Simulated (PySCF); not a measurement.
ClCu, triplet, geometry from GFN2-xTB (such geometries of metal compounds can be far from the true shape) (an excited state: the ground state of CuCl is a closed-shell singlet).

Input for PySCF:
```python
from pyscf import gto, scf, dft

mol = gto.Mole()
mol.atom = '''
    Cu   -0.00000000   -0.00000000   -0.78379974
    Cl    0.00000000    0.00000000    1.33707015
'''
mol.basis = 'aug-cc-pvdz'
mol.spin = 2
mol.verbose = 4
mol.build()

mf = dft.UKS(mol)
mf.xc = 'm062x'
mf.kernel()
```

### Question
Predict the <S^2> from M062X/aug-cc-pVDZ (PySCF).

### Answer
2.003

### Question
Give the number of basis functions at the level M062X/aug-cc-pVDZ.

### Answer
86

### Question
What is the nuclear repulsion energy at this geometry, whatever the functional and basis?

### Answer
123.0082 Eh

The <S^2> belongs to the state on which the SCF converged, which isn't shown to be the lowest triplet.
